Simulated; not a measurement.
One start relaxed at several levels (unnamed code in def2-TZVP; PBE unrestricted, r2SCAN unrestricted, B3LYP (VWN5) unrestricted, PBE0 unrestricted): cyclopentasilane, multiplicity 1.

```xyz
15

Si     0.7899     1.1879     1.3838
Si     1.8663    -0.5471     0.2521
Si     0.2959    -1.7145    -1.0189
Si    -1.7059    -0.4014    -0.8536
Si    -1.2488     1.5295     0.2686
H      0.5364     0.8231     2.7945
H      1.6152     2.4141     1.4773
H      2.5663    -1.5118     1.1807
H      2.9707    -0.0283    -0.6152
H      0.1145    -3.0834    -0.5989
H      0.7116    -1.8477    -2.4026
H     -2.7736    -1.2223    -0.1691
H     -2.3108    -0.2066    -2.2002
H     -1.1011     2.6152    -0.6589
H     -2.3266     1.9933     1.1604
```
Charge 0, spin multiplicity 1.

Bonds are judged by distance (1.2 times the sum of covalent radii, 1.32 for bridging hydrogen, 1.5 where pieces are held stiffly; atoms across a flat four-ring of two O, N, S or halogen bridges, and doubly bridged s-block atoms, are not joined).

```tsv
level	first stationary point	lowering from it (kcal/mol)	final structure	point group	Si–Si bonds (Å)	Si–H bonds (Å)	lowest mode (cm⁻¹)	rough cost (core-s, shared machine)
PBE	very flat minimum (lowest mode 5 cm⁻¹; its symmetry is not resolved)	0.0	same bonds	C2	2.353 to 2.367	1.498 to 1.500	5	900
r2SCAN	very flat minimum (lowest mode 10 cm⁻¹; its symmetry is not resolved)	0.0	same bonds	C2	2.344 to 2.359	1.488 to 1.491	10	2000
B3LYP (VWN5)	very flat minimum (lowest mode 2i cm⁻¹; its symmetry is not resolved)	0.0	same bonds	C2	2.358 to 2.372	1.485 to 1.488	2i	2000
PBE0	very flat minimum (lowest mode 7 cm⁻¹; its symmetry is not resolved)	0.0	same bonds	C2	___	___	7	2000
```

Problem. Estimate the withheld PBE0 entries.

Solution. 
- PBE0, Si–Si bonds (Å): 2.344 to 2.358
- PBE0, Si–H bonds (Å): 1.489 to 1.491

No other multiplicity that converged ends lower. At the end point <S²> = 0.00.
